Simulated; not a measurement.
Reactions of BFH7NSi2, SMILES `N[SiH]([SiH3])BF`.

Calculated with an electronic-structure code (gas phase, PBE0-D4/def2-TZVP geometries, no zero-point term in ΔE). CCSD(T)/CBS is the MP2 limit (def2-TZVPP, def2-QZVPP) plus CCSD(T) − MP2 in def2-TZVPP, frozen cores. This one scheme is used for every species. DFT in def2-TZVPP. For Br, Ge, Se outer-core shells are correlated without core-valence functions, which leaves a few kJ/mol of doubt a bond. Scalar relativity is left out up to krypton. One conformer a species, not always the lowest.

| reaction | HF/CBS(def2) (kJ/mol) | ωB97X-V (kJ/mol) | CCSD/CBS(def2) (kJ/mol) |
| --- | --- | --- | --- |
| `N[SiH]([SiH3])BF` + `BO[SiH3]` → `BO[SiH](N)[SiH3]` + `FB[SiH3]` | -15 | -22 | -20 |
| `N[SiH]([SiH3])BF` + `BCO[SiH3]` → `N[SiH]([SiH3])O[SiH3]` + `BCBF` | -285 | -268 | -280 |
| `N[SiH]([SiH3])BF` + `[NH2][GeH2][F]` → `N[SiH](N)[SiH3]` + `F[BH][GeH2][F]` | -43 | -38 | -42 |
| `N[SiH]([SiH3])BF` → `FBN([SiH3])[SiH3]` | -233 | -204 | -212 |
| `N[SiH]([SiH3])BF` + H₂Se → `N[SiH]([SiH3])[SeH]` + `BF` | -102 | -91 | -98 |
| `N[SiH]([SiH3])BF` + `N[SiH](Cl)Br` → `N[SiH](Cl)BF` + `N[SiH]([SiH3])Br` | -19 | -14 | -14 |
| `N[SiH]([SiH3])BF` + `ClB1C[SiH2]1` → `N[SiH](Cl)BF` + `[SiH3]B1C[SiH2]1` | -35 | -28 | -35 |
| `N[SiH]([SiH3])BF` + `C[O][Al]([OH])[O][SiH3]` → `[OH][Al]([O][SiH3])[O][SiH3]` + `C[SiH](N)BF` | -228 | -200 | -214 |
| `N[SiH]([SiH3])BF` → `FB[SiH3]` + `N[SiH]` | 132 | 162 | 150 |
| `N[SiH]([SiH3])BF` + CH₃OH → `CO[SiH](N)[SiH3]` + `BF` | -149 | -131 | -134 |

(1) Give the CCSD(T)/CBS values in the same order. (An estimate is asked.)

Largest T1 diagnostic: 0.015, for `N[SiH]`.

## Answers

(1) The calculation gave: -20, -278, -41, -211, -98, -13, -36, -210, 152, -133 kJ/mol.

Wall-clock times of runs on species here (3 to 14 atoms): PBE0-D4/def2-TZVPP single point (25 runs), 0.3 to 7.5 s each on 2 to 8 threads, plus one NVIDIA H100 GPU for 3 of the runs; PBE0-D4/def2-TZVP vibrational analysis (20 runs), 2.1 s to 4.6 min each on 2 to 8 threads, plus one NVIDIA H100 GPU for one of the runs. They ran on various AMD EPYC, Arm Neoverse and Intel Xeon processors (where recorded). Some hosts and some GPUs were shared with other jobs. The program was a development build.
